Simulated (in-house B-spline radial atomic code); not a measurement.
B3LYP (VWN-RPA) excitations of Ts VI (Ts5+)

Method: B3LYP (VWN-RPA). Computed with a B-spline radial code for spherical atoms: linear response of the closed shell [Rn] 5f14 6d10 7s2 with the functional's adiabatic kernel; scalar-relativistic (spin-free one-electron X2C), finite nucleus, no spin-orbit coupling, no double excitations, S, P, D and F terms only; shells from n = 5 respond. Only terms of natural parity with L up to 3 were computed.

The configuration is carried over from the isoelectronic series.

Spin-orbit coupling is strong here, so these LS terms don't match observed levels.

Command:
```bash
python run_td.py task.json out
```
Settings (radii: box in bohr, nucleus in fm):
```
Z                        117
electrons                112
configuration            [Rn] 5f14 6d10 7s2
hamiltonian              x2c
method                   b3lyp
box_radius               16.35
rms_radius               6.1289
intervals                69
```

Run time, properties included: 6.8 s on 1 thread of Arm Neoverse N1, with other jobs on the host.

The lowest states, in the order of their Tamm-Dancoff energies; the method's threshold (minus the highest occupied level) is 72.79 eV. Labels give the largest channel, * marks a mixed state, and oscillator strengths are full-response dipole values. Semilocal kernels can invert the small singlet-triplet splittings of Rydberg terms. Energies in eV:

| state | full response | Tamm-Dancoff | oscillator strength |
| --- | --- | --- | --- |
| 7s → 7p 3P | 21.622 | 21.677 | - |
| 7s → 7p 1P | 24.112 | 24.372 | 1.38 |
| 6d → 7p 3P | 30.94 | 30.98 | - |
| 6d → 7p 3F | 31.10 | 31.13 | - |
| 6d → 7p 1F | 31.80 | 31.80 | - |
| 6d → 7p 1P | 33.03 | 33.21 | 1.65 |
| 7s → 8s 3S | 39.05 | 39.05 | - |
| 7s → 6f 3F | 39.03 | 39.06 | - |
| 7s → 8s 1S | 39.70 | 39.73 | - |
| 7s → 7d 3D | 40.10 | 40.11 | - |
| 7s → 6f 1F | 40.22 | 40.24 | - |
| 7s → 7d 1D | 40.55 | 40.55 | - |
| 7s → 8p 3P | 46.89 | 46.91 | - |
| 7s → 8p 1P | ? | ? | ? |
| 6d → 6f 3P | 47.92 | 47.95 | - |
| 6d → 8s 3D | 48.44 | 48.45 | - |
| 6d → 6f 3F | 48.61 | 48.63 | - |
| 6d → 8s 1D | 48.69 | 48.70 | - |
| 6d → 7d 3S | ? | ? | - |
| 6d → 7d 3D | 49.64 | 49.64 | - |
| 6d → 6f 1F | 49.74 | 49.77 | - |
| 6d → 7d 1D | 50.00 | 50.01 | - |

(1) Where does 6d → 7d 3S lie?

(2) Where does 7s → 8p 1P lie?

(3) How large is the singlet-triplet splitting of 7s → 7p (P terms) in Tamm-Dancoff?

(4) What polarisabilities and dispersion coefficient does the method give?

Results:

(1) At 49.06 eV in full response, 49.07 eV in Tamm-Dancoff.

(2) At 47.15 eV in full response, 47.15 eV in Tamm-Dancoff, oscillator strength 0.0677.

(3) 2.69 eV, from the unrounded values.

(4) Dipole 5.851 bohr³, quadrupole 11.09 bohr⁵, C6 41.74 hartree·bohr⁶ for two such species.
